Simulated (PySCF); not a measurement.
PySCF job for CH2Cl, SMILES [CH2]Cl (connectivity only; charge and spin as stated), charge +1, multiplicity 1, HF/def2-TZVPD. The structure is a stationary point at PBE-D3(BJ)/def2-TZVP. The spin state was assumed, not searched. The isomer is the one that the SMILES or the coordinates give; other isomers of the formula were not compared.

```python
import numpy as np
from pyscf import gto, scf, dft, lo
from pyscf.data import radii
from pyscf.prop.polarizability import rks as pol

mol = gto.M(
    atom='''
    C     0.00000000    0.00000000   -1.04456178
    Cl    0.00000000    0.00000000    0.55446277
    H     0.00000000    0.96013835   -1.57924818
    H     0.00000000   -0.96013835   -1.57924818
    ''',
    basis='def2-TZVPD',
    charge=1,
    spin=0,
    symmetry=True,
    max_memory=1600,
    verbose=4,
)
mf = scf.RHF(mol).density_fit(auxbasis='def2-universal-jkfit')
mf.conv_tol = 1e-10
mf.max_cycle = 100
mf.kernel()
mf.analyze()

# [left out here: the lines that compute and print the populations, bond orders and multipoles]
```

Log of the run:

```
PySCF version 2.14.0

[INPUT] verbose = 4
[INPUT] num. atoms = 4
[INPUT] num. electrons = 24
[INPUT] charge = 1
[INPUT] spin (= nelec alpha-beta = 2S) = 0
[INPUT] symmetry True subgroup None
[INPUT] Mole.unit = angstrom
[INPUT] Symbol           X                Y                Z      unit          X                Y                Z       unit  Magmom
[INPUT]  1 C      0.000000000000   0.000000000000  -1.044561780000 AA    0.000000000000   0.000000000000  -1.973935684388 Bohr   0.0
[INPUT]  2 Cl     0.000000000000   0.000000000000   0.554462770000 AA    0.000000000000   0.000000000000   1.047782781568 Bohr   0.0
[INPUT]  3 H      0.000000000000   0.960138350000  -1.579248180000 AA    0.000000000000   1.814398523192  -2.984346542918 Bohr   0.0
[INPUT]  4 H      0.000000000000  -0.960138350000  -1.579248180000 AA    0.000000000000  -1.814398523192  -2.984346542918 Bohr   0.0

nuclear repulsion = 47.4990148449476
point group symmetry = C2v
symmetry origin: [0.00000000e+00 0.00000000e+00 3.77945216e-09]
symmetry axis x: [1. 0. 0.]
symmetry axis y: [0. 1. 0.]
symmetry axis z: [0. 0. 1.]
num. orbitals of irrep A1 = 44
num. orbitals of irrep A2 = 10
num. orbitals of irrep B1 = 21
num. orbitals of irrep B2 = 26
number of shells = 39
number of NR pGTOs = 146
number of NR cGTOs = 101
basis = def2-TZVPD
ecp = {}


[settings echo left out]
init E= -498.711823057277
HOMO (B2) = -0.36051691013024  LUMO (B1) = -0.0839527740854606  gap/eV = 7.52569
cycle= 1 E= -498.081888170238  delta_E= 0.63  |g|= 0.595  |ddm|= 1.27
HOMO (B2) = -0.76606941796984  LUMO (B1) = -0.379843234967431  gap/eV = 10.50975
cycle= 2 E= -498.166597061782  delta_E= -0.0847  |g|= 0.38  |ddm|= 0.702
HOMO (B2) = -0.757700621486871  LUMO (B1) = -0.270100925199875  gap/eV = 13.26826
cycle= 3 E= -498.200092784808  delta_E= -0.0335  |g|= 0.0516  |ddm|= 0.264
HOMO (B2) = -0.737129237885023  LUMO (B1) = -0.251473698337428  gap/eV = 13.21536
cycle= 4 E= -498.20094084256  delta_E= -0.000848  |g|= 0.0167  |ddm|= 0.0889
HOMO (B2) = -0.740167772193081  LUMO (B1) = -0.25048944915466  gap/eV = 13.32483
cycle= 5 E= -498.201053790907  delta_E= -0.000113  |g|= 0.0047  |ddm|= 0.0219
HOMO (B2) = -0.740476249869046  LUMO (B1) = -0.251006742464446  gap/eV = 13.31914
cycle= 6 E= -498.201071303277  delta_E= -1.75e-05  |g|= 0.00162  |ddm|= 0.00717
HOMO (B2) = -0.740366424128061  LUMO (B1) = -0.250957269531392  gap/eV = 13.31750
cycle= 7 E= -498.201074071293  delta_E= -2.77e-06  |g|= 0.000445  |ddm|= 0.00386
HOMO (B2) = -0.740334820344913  LUMO (B1) = -0.250947985127354  gap/eV = 13.31689
cycle= 8 E= -498.20107430957  delta_E= -2.38e-07  |g|= 0.000145  |ddm|= 0.0011
HOMO (B2) = -0.740311374392263  LUMO (B1) = -0.250954012254827  gap/eV = 13.31609
cycle= 9 E= -498.201074329276  delta_E= -1.97e-08  |g|= 3.29e-05  |ddm|= 0.000316
HOMO (B2) = -0.740303549161515  LUMO (B1) = -0.25095315791264  gap/eV = 13.31590
cycle= 10 E= -498.201074330242  delta_E= -9.66e-10  |g|= 4.87e-06  |ddm|= 7.18e-05
HOMO (B2) = -0.740304729776085  LUMO (B1) = -0.250953680252698  gap/eV = 13.31592
cycle= 11 E= -498.201074330262  delta_E= -1.97e-11  |g|= 1.34e-06  |ddm|= 1.16e-05
HOMO (B2) = -0.740304339108997  LUMO (B1) = -0.250953773737971  gap/eV = 13.31591
Extra cycle  E= -498.20107433026  delta_E= 1.59e-12  |g|= 5.9e-07  |ddm|= 1.94e-06
converged SCF energy = -498.20107433026
**** SCF Summaries ****
Total Energy =                        -498.201074330260099
Nuclear Repulsion Energy =              47.499014844947610
One-electron Energy =                 -773.584022217220763
Two-electron Energy =                  227.883933042013098
Two-electron Coulomb Energy =          261.021159550368452
DFT Exchange-Correlation Energy =      -33.137226508355354
HOMO-LUMO gap [eV] =                    13.315907133416243
Wave-function symmetry = A1
occupancy for each irrep:     A1   A2   B1   B2
                               7    0    2    3
**** MO energy ****
MO #1 (A1 #1), energy= -105.168909676782 occ= 2
MO #2 (A1 #2), energy= -11.678008804555 occ= 2
MO #3 (A1 #3), energy= -10.8947630046885 occ= 2
MO #4 (A1 #4), energy= -8.36139945369179 occ= 2
MO #5 (B1 #1), energy= -8.35996710538005 occ= 2
MO #6 (B2 #1), energy= -8.35899101808349 occ= 2
MO #7 (A1 #5), energy= -1.49562435297273 occ= 2
MO #8 (A1 #6), energy= -1.17458035523032 occ= 2
MO #9 (B2 #2), energy= -0.96678796228356 occ= 2
MO #10 (A1 #7), energy= -0.914513487518231 occ= 2
MO #11 (B1 #2), energy= -0.794226679285336 occ= 2
MO #12 (B2 #3), energy= -0.740304339108997 occ= 2
MO #13 (B1 #3), energy= -0.250953773737971 occ= 0
MO #14 (A1 #8), energy= -0.107846036462394 occ= 0
MO #15 (A1 #9), energy= -0.0778121206592033 occ= 0
MO #16 (B2 #4), energy= -0.0707320873052275 occ= 0
MO #17 (B1 #4), energy= -0.0606580512976933 occ= 0
MO #18 (A1 #10), energy= -0.0246561878774672 occ= 0
MO #19 (A1 #11), energy= -0.0143589628571215 occ= 0
MO #20 (B2 #5), energy= 0.00145552441273544 occ= 0
MO #21 (A1 #12), energy= 0.00568038691609466 occ= 0
MO #22 (A2 #1), energy= 0.0223939046577544 occ= 0
MO #23 (B1 #5), energy= 0.0718382269276425 occ= 0
MO #24 (B2 #6), energy= 0.0762263938523553 occ= 0
MO #25 (A1 #13), energy= 0.102720819258238 occ= 0
MO #26 (A1 #14), energy= 0.111793888855572 occ= 0
MO #27 (A2 #2), energy= 0.132382600079738 occ= 0
MO #28 (A1 #15), energy= 0.139280020077049 occ= 0
MO #29 (B2 #7), energy= 0.140913088206048 occ= 0
MO #30 (B1 #6), energy= 0.144618175517872 occ= 0
MO #31 (B1 #7), energy= 0.177686279268377 occ= 0
MO #32 (A1 #16), energy= 0.199670619091729 occ= 0
MO #33 (B2 #8), energy= 0.216641015387872 occ= 0
MO #34 (A1 #17), energy= 0.217191643874276 occ= 0
MO #35 (B2 #9), energy= 0.244211077307838 occ= 0
MO #36 (B1 #8), energy= 0.274708393970014 occ= 0
MO #37 (A2 #3), energy= 0.28358259258214 occ= 0
MO #38 (A1 #18), energy= 0.300681746554034 occ= 0
MO #39 (A1 #19), energy= 0.310464985481869 occ= 0
MO #40 (B2 #10), energy= 0.342933353993775 occ= 0
MO #41 (A1 #20), energy= 0.437969728313693 occ= 0
MO #42 (A2 #4), energy= 0.504442112189044 occ= 0
MO #43 (B1 #9), energy= 0.505515374245393 occ= 0
MO #44 (B2 #11), energy= 0.508884943847551 occ= 0
MO #45 (A1 #21), energy= 0.52460288308832 occ= 0
MO #46 (B1 #10), energy= 0.557432286915795 occ= 0
MO #47 (A1 #22), energy= 0.59741584059021 occ= 0
MO #48 (A1 #23), energy= 0.603527716047726 occ= 0
MO #49 (B2 #12), energy= 0.639087293242042 occ= 0
MO #50 (A2 #5), energy= 0.734684368300122 occ= 0
MO #51 (A1 #24), energy= 0.739683197283842 occ= 0
MO #52 (B2 #13), energy= 0.740019704479394 occ= 0
MO #53 (B1 #11), energy= 0.907909964769415 occ= 0
MO #54 (A1 #25), energy= 0.909553868089027 occ= 0
MO #55 (B2 #14), energy= 0.967680746513386 occ= 0
MO #56 (A1 #26), energy= 1.06240092527312 occ= 0
MO #57 (A1 #27), energy= 1.24453563484233 occ= 0
MO #58 (B1 #12), energy= 1.48313425810517 occ= 0
MO #59 (A1 #28), energy= 1.6135492360553 occ= 0
MO #60 (B2 #15), energy= 1.72737373149783 occ= 0
MO #61 (A2 #6), energy= 1.76938109603401 occ= 0
MO #62 (B2 #16), energy= 1.79285678954588 occ= 0
MO #63 (B1 #13), energy= 1.80993689334434 occ= 0
MO #64 (A1 #29), energy= 1.91320068680279 occ= 0
MO #65 (B1 #14), energy= 1.9326942617186 occ= 0
MO #66 (A1 #30), energy= 1.93680928514819 occ= 0
MO #67 (B2 #17), energy= 1.9691585851152 occ= 0
MO #68 (A2 #7), energy= 1.98029895939831 occ= 0
MO #69 (A1 #31), energy= 1.98716202524757 occ= 0
MO #70 (A1 #32), energy= 2.06590450667267 occ= 0
MO #71 (B1 #15), energy= 2.10157908639131 occ= 0
MO #72 (B2 #18), energy= 2.10360476190305 occ= 0
MO #73 (A1 #33), energy= 2.15435059071967 occ= 0
MO #74 (B1 #16), energy= 2.27208256823642 occ= 0
MO #75 (A2 #8), energy= 2.28611198534886 occ= 0
MO #76 (B2 #19), energy= 2.35495721597895 occ= 0
MO #77 (A1 #34), energy= 2.47001716815793 occ= 0
MO #78 (B1 #17), energy= 2.47930650678751 occ= 0
MO #79 (B2 #20), energy= 2.49938996788137 occ= 0
MO #80 (A1 #35), energy= 2.58410580299112 occ= 0
MO #81 (B2 #21), energy= 2.62790029975876 occ= 0
MO #82 (A1 #36), energy= 2.72479166045344 occ= 0
MO #83 (A1 #37), energy= 2.89538645115845 occ= 0
MO #84 (B2 #22), energy= 2.97853682802182 occ= 0
MO #85 (A2 #9), energy= 3.05974769205421 occ= 0
MO #86 (B1 #18), energy= 3.10300848135713 occ= 0
MO #87 (B1 #19), energy= 3.14995491457009 occ= 0
MO #88 (A2 #10), energy= 3.20180230506194 occ= 0
MO #89 (B2 #23), energy= 3.30200800518319 occ= 0
MO #90 (A1 #38), energy= 3.45009318197774 occ= 0
MO #91 (B1 #20), energy= 3.63209514326992 occ= 0
MO #92 (A1 #39), energy= 3.69121433916189 occ= 0
MO #93 (B2 #24), energy= 3.82625487503426 occ= 0
MO #94 (A1 #40), energy= 4.11765645958742 occ= 0
MO #95 (B2 #25), energy= 4.16442238786359 occ= 0
MO #96 (A1 #41), energy= 4.54791821320588 occ= 0
MO #97 (B1 #21), energy= 11.3352661225262 occ= 0
MO #98 (B2 #26), energy= 11.4620900005437 occ= 0
MO #99 (A1 #42), energy= 11.7835266368062 occ= 0
MO #100 (A1 #43), energy= 22.7839599373284 occ= 0
MO #101 (A1 #44), energy= 26.7700946922603 occ= 0
 ** Mulliken pop on meta-lowdin orthogonal AOs  **
 ** Mulliken pop  **
pop of  0 C 1s            1.99999
pop of  0 C 2s            1.14076
pop of  0 C 3s            0.00672
pop of  0 C 4s            0.00133
pop of  0 C 5s            0.00017
pop of  0 C 6s            0.00040
pop of  0 C 2px           0.36910
pop of  0 C 2py           1.24954
pop of  0 C 2pz           1.01288
pop of  0 C 3px           0.00018
pop of  0 C 3py           0.00605
pop of  0 C 3pz           0.00790
pop of  0 C 4px           0.00121
pop of  0 C 4py           0.00290
pop of  0 C 4pz           0.00104
pop of  0 C 3dxy          0.00000
pop of  0 C 3dyz          0.00344
pop of  0 C 3dz^2         0.00901
pop of  0 C 3dxz          0.00563
pop of  0 C 3dx2-y2       0.00424
pop of  0 C 4dxy          0.00000
pop of  0 C 4dyz          0.00104
pop of  0 C 4dz^2         0.00009
pop of  0 C 4dxz          0.00001
pop of  0 C 4dx2-y2       0.00016
pop of  0 C 5dxy          0.00000
pop of  0 C 5dyz          0.00105
pop of  0 C 5dz^2         0.00009
pop of  0 C 5dxz          0.00168
pop of  0 C 5dx2-y2       0.00042
pop of  0 C 4f-3          0.00047
pop of  0 C 4f-2          0.00000
pop of  0 C 4f-1          0.00052
pop of  0 C 4f+0          0.00238
pop of  0 C 4f+1          0.00069
pop of  0 C 4f+2          0.00086
pop of  0 C 4f+3          0.00001
pop of  1 Cl 1s           2.00000
pop of  1 Cl 2s           1.99994
pop of  1 Cl 3s           1.81184
pop of  1 Cl 4s           0.00369
pop of  1 Cl 5s           0.00075
pop of  1 Cl 6s           0.00056
pop of  1 Cl 2px          1.99999
pop of  1 Cl 2py          2.00000
pop of  1 Cl 2pz          1.99998
pop of  1 Cl 3px          1.60399
pop of  1 Cl 3py          1.95977
pop of  1 Cl 3pz          1.16767
pop of  1 Cl 4px          0.00364
pop of  1 Cl 4py          0.00738
pop of  1 Cl 4pz          0.01192
pop of  1 Cl 5px          0.00053
pop of  1 Cl 5py          0.00039
pop of  1 Cl 5pz          0.00092
pop of  1 Cl 6px          0.00001
pop of  1 Cl 6py          0.00002
pop of  1 Cl 6pz          0.00062
pop of  1 Cl 7px          0.00003
pop of  1 Cl 7py          0.00003
pop of  1 Cl 7pz          0.00024
pop of  1 Cl 3dxy         0.00000
pop of  1 Cl 3dyz         0.00176
pop of  1 Cl 3dz^2        0.01973
pop of  1 Cl 3dxz         0.01197
pop of  1 Cl 3dx2-y2      0.00006
pop of  1 Cl 4dxy         0.00000
pop of  1 Cl 4dyz         0.00165
pop of  1 Cl 4dz^2        0.00003
pop of  1 Cl 4dxz         0.00015
pop of  1 Cl 4dx2-y2      0.00001
pop of  1 Cl 5dxy         0.00000
pop of  1 Cl 5dyz         0.00027
pop of  1 Cl 5dz^2        0.00076
pop of  1 Cl 5dxz         0.00000
pop of  1 Cl 5dx2-y2      0.00001
pop of  1 Cl 4f-3         0.00001
pop of  1 Cl 4f-2         0.00000
pop of  1 Cl 4f-1         0.00027
pop of  1 Cl 4f+0         0.00117
pop of  1 Cl 4f+1         0.00051
pop of  1 Cl 4f+2         0.00002
pop of  1 Cl 4f+3         0.00001
pop of  2 H 1s            0.75592
pop of  2 H 2s            0.01032
pop of  2 H 3s            0.00417
pop of  2 H 2px           0.00011
pop of  2 H 2py           0.00225
pop of  2 H 2pz           0.00226
pop of  2 H 3px           0.00022
pop of  2 H 3py           0.00109
pop of  2 H 3pz           0.00153
pop of  3 H 1s            0.75592
pop of  3 H 2s            0.01032
pop of  3 H 3s            0.00417
pop of  3 H 2px           0.00011
pop of  3 H 2py           0.00225
pop of  3 H 2pz           0.00226
pop of  3 H 3px           0.00022
pop of  3 H 3py           0.00109
pop of  3 H 3pz           0.00153
 [note: PySCF takes these on meta-Lowdin orbitals]
 ** Mulliken atomic charges  **
charge of    0C =      0.16804
charge of    1Cl =      0.38769
charge of    2H =      0.22214
charge of    3H =      0.22214

WARN: System has nonzero charge 1; the dipole moment is origin-dependent.
Location of origin: [0. 0. 0.]

Dipole moment(X, Y, Z, Debye):  0.00000,  0.00000, -3.37390
Mulliken charges [0.1998 0.1603 0.3199 0.3199] spin [0. 0. 0. 0.]
lowdin charges [-0.1421  0.9577  0.0922  0.0922] spin [0. 0. 0. 0.]
meta_lowdin charges [0.168  0.3877 0.2221 0.2221] spin [0. 0. 0. 0.]
IAO charges [0.0749 0.4024 0.2614 0.2614] spin [0. 0. 0. 0.]
bond order C1-Cl2: Mayer 1.377, Wiberg (Lowdin) 2.752
bond order C1-H3: Mayer 0.878, Wiberg (Lowdin) 0.939
bond order Cl2-H3: Mayer -0.026, Wiberg (Lowdin) 0.211
bond order C1-H4: Mayer 0.878, Wiberg (Lowdin) 0.939
bond order Cl2-H4: Mayer -0.026, Wiberg (Lowdin) 0.211
bond order H3-H4: Mayer -0.015, Wiberg (Lowdin) 0.107
dipole / D [ 0.     -0.     -3.3739] traceless quadrupole (Buckingham) / D A [[-4.6757  0.      0.    ]
 [ 0.     -2.9279 -0.    ]
 [ 0.     -0.      7.6037]]
ESP charges [0.0716 0.3871 0.2707 0.2707]
Isotropic polarizability 20.9723163815
Polarizability anisotropy 12.1476855813
```

The calculation finished and met its thresholds.
